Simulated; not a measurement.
The fermium ion Fm3+, 97 electrons, occupied as [Rn] 5f11. Calculated with a radial shooting solver on a logarithmic mesh with Libxc functionals: Dirac Kohn-Sham, PBE, spin-unpolarised, spherical densities, finite nucleus; open shells fill j = l - 1/2 first; Fermi nuclear charge, rms radius 5.89 fm (estimated from 0.836 A^(1/3) + 0.57 fm).

Unscreened Slater integrals over Kohn-Sham orbitals (cm^-1). Large and small components are both included. Empty in this configuration: 7s1/2.

F0(5f7/2,5f7/2): 185070
F2(5f7/2,5f7/2): 91475
F4(5f7/2,5f7/2): 59637
F6(5f7/2,5f7/2): 43763
F0(5f7/2,5f5/2): 187740
F2(5f7/2,5f5/2): 92868
F4(5f7/2,5f5/2): 60587
G2(5f7/2,5f5/2): 92709
G4(5f7/2,5f5/2): 60503
G6(5f7/2,5f5/2): 44421
F0(5f7/2,6p3/2): 139970
F2(5f7/2,6p3/2): 59273
G2(5f7/2,6p3/2): 36330
G4(5f7/2,6p3/2): 27120
F0(5f7/2,6p1/2): 157780
G4(5f7/2,6p1/2): 38623
F0(5f7/2,7s1/2): 84267
G3(5f7/2,7s1/2): 5424.2
F0(5f5/2,5f5/2): 190530
F2(5f5/2,5f5/2): 94403
F4(5f5/2,5f5/2): 61654
F0(5f5/2,6p3/2): 140990
F2(5f5/2,6p3/2): 58577
G2(5f5/2,6p3/2): 34536
G4(5f5/2,6p3/2): 25990
F0(5f5/2,6p1/2): 159260
G2(5f5/2,6p1/2): 51599
F0(5f5/2,7s1/2): 84515
G3(5f5/2,7s1/2): 5138.6
F0(6p3/2,6p3/2): 121900
F2(6p3/2,6p3/2): 66812
F0(6p3/2,6p1/2): 131070
G2(6p3/2,6p1/2): 65593
F0(6p3/2,7s1/2): 80110
G1(6p3/2,7s1/2): 11632
F0(6p1/2,6p1/2): 143830
F0(6p1/2,7s1/2): 82044
G1(6p1/2,7s1/2): 6317.2
F0(7s1/2,7s1/2): 67278

The calculation behind this needed 0.29 s of wall time on one thread (processor not recorded).
